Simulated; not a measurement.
Values are calculated unless marked as measured or tabulated.
These are the eigenvalues of the occupied orbitals of an atom or ion with whole-number occupations (eV). Level of theory: Dirac Kohn-Sham, LDA (Slater exchange, Perdew-Wang correlation), spin-unpolarised, spherical densities, point nucleus (a radial shooting solver on a logarithmic mesh with Libxc functionals).

| orbital | eigenvalue |
|---|---|
| 1s1/2 | -115759.0 |
| 2s1/2 | -21627.03 |
| 2p1/2 | -20854.94 |
| 2p3/2 | -17029.00 |
| 3s1/2 | -5464.920 |
| 3p1/2 | -5114.285 |
| 3p3/2 | -4232.834 |
| 3d3/2 | -3677.599 |
| 3d5/2 | -3498.732 |
| 4s1/2 | -1397.875 |
| 4p1/2 | -1240.138 |
| 4p3/2 | -1010.095 |
| 4d3/2 | -758.8641 |
| 4d5/2 | -716.5750 |
| 4f5/2 | -386.0839 |
| 4f7/2 | -375.0675 |
| 5s1/2 | -317.6513 |
| 5p1/2 | -256.3862 |
| 5p3/2 | -201.7147 |
| 5d3/2 | -112.3476 |
| 5d5/2 | -104.2937 |
| 6s1/2 | -58.1491 |
| 6p1/2 | -40.7544 |
| 6p3/2 | -32.1237 |
| 5f5/2 | -13.9195 |
| 5f7/2 | -13.1438 |

Which element is it, and in what charge state? The configuration may be excited. Open shells, if any, are shared by 2j + 1.

Answer. Z = 92, uranium, charge +2: U2+ in [Rn] 5f4. The list shows which subshells hold electrons but not how many an open one holds; the 1s level, -4254.1 hartree, gives Z - s = 92.2 by -(Z - s)^2/2, which with screening and relativity narrows Z to a few neighbours, and the depths of the outer levels then fix element, charge and occupations together.

Timing: the calculation behind this took 0.21 s of wall time on one thread of Arm Neoverse V2. The host was shared with other jobs.
